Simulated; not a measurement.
Values are calculated unless marked as measured or tabulated.
Correlation energies from several functionals, in hartree. Species: In3+ [Kr] 4d10; N3+ [He] 2s2; Hg+ [Xe] 4f14 5d10 6s1; No [Rn] 5f14 7s2. Code: a radial shooting solver on a logarithmic mesh with Libxc functionals. Model: non-relativistic Kohn-Sham, r2SCAN, spin-polarised, spherical densities, point nucleus; meta-GGA in the generalised Kohn-Sham scheme. Every spin shell is full or empty, so the densities are truly spherical. Functionals are evaluated on that one density, not self-consistently.

| functional | In3+ | N3+ | Hg+ | No |
|---|---|---|---|---|
| PW92 | -4.5296 | -0.29211 | -8.2795 | -10.973 |
| VWN5 | -4.5497 | -0.29340 | -8.3135 | -11.016 |
| Wigner | -2.4853 | -0.20356 | -4.2699 | -5.5273 |
| Chachiyo | -4.4711 | -0.28618 | -8.1889 | -10.863 |
| PBEsol | -2.8500 | -0.12221 | -5.4586 | -7.3637 |
| LYP | -2.3857 | -0.11966 | -4.3124 | -5.6498 |
| P86 | -2.8514 | -0.11491 | -5.4779 | -7.4076 |
| PW91 | -2.7283 | -0.11359 | -5.2340 | -7.0750 |
| AM05 | -4.2229 | -0.25634 | -7.8043 | -10.394 |
| OP (B88) | -2.3339 | -0.12862 | -4.2311 | -5.5650 |
| TPSS | -2.5259 | -0.10089 | -4.8768 | -6.6150 |
| SCAN | -2.4966 | -0.099644 | -4.9069 | -6.6863 |
| r2SCAN | -2.5096 | -0.099950 | -4.9204 | -6.6915 |
| B95 | -3.0811 | -0.12512 | -6.0464 | -8.2702 |
| Tao-Mo | -2.4388 | -0.077406 | -4.7714 | -6.4984 |

Cost: 4 timed runs behind this needed 0.07 to 0.32 s of wall time each, on one thread of Arm Neoverse V2. The hosts were shared with other jobs, which can slow a run.
